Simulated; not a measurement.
Harmonic frequencies (cm⁻¹) at PBE0-D4/def2-TZVP from the program: 90, 236, 254, 304, 327, 440, 605, 762, 903, 1027, 1183, 1282, 1392, 1874, 2979.

Each molecule was computed in one conformer, which needn't be the lowest.

Task: Which molecule is it?
A. `BO[CH2][AlH2]`
B. `O=CC(F)(F)Br`
C. `NC1=C=CN1`
D. `C#C[O][SbH2]`

Result: B.

Wall times of runs on species here: PBE0-D4/def2-TZVP vibrational analysis (4 runs), 75 s to 4.3 min each. They ran on 2 to 4 threads of various AMD EPYC, Arm Neoverse and Intel Xeon processors. Shared hosts; development build.
